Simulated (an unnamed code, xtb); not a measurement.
One start relaxed at several levels (xtb for GFN2-xTB, else the unnamed code in def2-TZVPD; correlated levels with the program's default frozen cores; the unnamed code runs restricted): C3H5 (charge -1) (intended: SMILES C=C[CH2-]), force-field geometry of the drawing.

```xyz
8

C     -0.6276     0.7320    -0.7338
C     -0.3884    -0.3322     0.0261
C      0.8926    -0.5043     0.7154
H      0.1189     1.5056    -0.8666
H     -1.5823     0.8363    -1.2329
H     -1.1534    -1.0896     0.1405
H      1.0594    -1.3805     1.3274
H      1.6807     0.2328     0.6240
```
Charge -1, spin multiplicity 1.

MP2 started from a stationary point reached with PBE0-D3(BJ)/def2-TZVPD. Bonds are judged by distance (1.2 times the sum of covalent radii, 1.32 for bridging hydrogen, 1.5 where pieces are held stiffly; atoms across a flat four-ring of two O, N, S or halogen bridges, and doubly bridged s-block atoms, are not joined).

```tsv
level	first stationary point	lowering from it (kcal/mol)	final structure	point group	C–C bonds (Å)	C–H bonds (Å)	lowest mode (cm⁻¹)	rough cost (core-s, shared machine)
GFN2-xTB	minimum	0.0	same bonds	C2v	1.374	1.084 to 1.099	82	-
PBE0-D3(BJ)	minimum	0.0	same bonds	C2v	1.387	1.085 to 1.098	332	100
MP2	minimum	0.0	same bonds	C2v	…	…	…	200 (from a pre-relaxed start)
```

**Question.** Estimate the withheld MP2 entries.

**Answer.** 
- MP2, C–C bonds (Å): 1.392
- MP2, C–H bonds (Å): 1.085 to 1.097
- MP2, lowest mode (cm⁻¹): 310
